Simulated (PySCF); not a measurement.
Constitutional and geometric isomers with formula C3H4O. All species are isolated molecules in the gas phase. One relaxed conformer stands for each flexible species; it need not be the lowest. Strings in code marks are SMILES.

Quantity: electronic energy of isomers of C3H4O relative to `CC=C=O`, in kcal/mol.

A: `OC1=CC1` (H–O–C–C torsion 180°)
B: `C#COC`
C: `C#CCO`

Task: Rank these by electronic energy of isomers of C3H4O relative to `CC=C=O` (lowest first), as B3LYP-D3(BJ)/def2-TZVP // M06-2X/def2-TZVP (PySCF) gives it.

Result: C (32.6 kcal/mol), B (44.7 kcal/mol), A (46.6 kcal/mol)
